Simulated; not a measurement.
Ra71+, 17 electrons, occupied as [Ne] 3s2 3p5. Calculated with a radial shooting solver on a logarithmic mesh with Libxc functionals: non-relativistic Kohn-Sham, TPSS, spin-polarised, spherical densities, point nucleus; open shells are filled with parallel spins first (spin-orbit coupling, left out, can overturn this in heavy ions); meta-GGA in the generalised Kohn-Sham scheme; relativity is left out, which matters for an element this heavy.

Radial electron density D(r) = 4 pi r^2 rho(r):

r (bohr),D(r) (e/bohr),spin D(r)
0.001217,7.377,0.000225
0.001362,8.997,0.000310
0.001511,10.79,0.000422
0.00169,13.08,0.000595
0.001875,15.59,0.000826
0.002097,18.76,0.00119
0.002346,22.46,0.00172
0.002603,26.43,0.00245
0.002911,31.33,0.00360
0.00323,36.47,0.00517
0.003613,42.66,0.00764
0.004042,49.52,0.0113
0.004485,56.42,0.0163
0.005016,64.34,0.0240
0.005566,71.98,0.0344
0.006225,80.31,0.0504
0.006963,88.45,0.0734
0.007726,95.51,0.104
0.008642,102.2,0.149
0.009589,107.3,0.207
0.01073,111.2,0.291
0.0119,113.1,0.396
0.01331,113.3,0.544
0.01489,111.7,0.736
0.01652,109.2,0.957
0.01848,106.0,1.24
0.0205,103.6,1.55
0.02293,102.6,1.92
0.02565,104.2,2.30
0.02846,108.5,2.62
0.03184,116.0,2.89
0.03533,124.6,3.01
0.03951,133.9,2.93
0.04384,140.1,2.63
0.04904,141.9,2.07
0.05485,136.6,1.33
0.06086,125.1,0.639
0.06808,107.1,0.0981
0.07554,88.24,0.0213
0.08449,69.88,0.601
0.0945,57.40,1.93
0.1049,52.68,3.67
0.1173,53.84,5.68
0.1301,57.43,7.21
0.1456,59.48,8.01
0.1628,56.24,7.69
0.1807,47.97,6.53
0.2021,35.43,4.77
0.2242,23.38,3.11
0.2508,12.78,1.68
0.2783,6.243,0.812
0.3113,2.403,0.309
0.3482,0.7506,0.0959
0.3863,0.2073,0.0263
0.4321,0.04058,0.00513
0.4794,0.006942,0.000875
0.5363,0.0007682,0.0000965

D(r) has 3 maxima, at r = 0.0127, 0.0479, 0.144 bohr, and minima at 0.0228, 0.108 bohr, inside which lie 1.97, 10.49 electrons.

The calculation behind this took 0.09 s on one thread (processor not recorded).
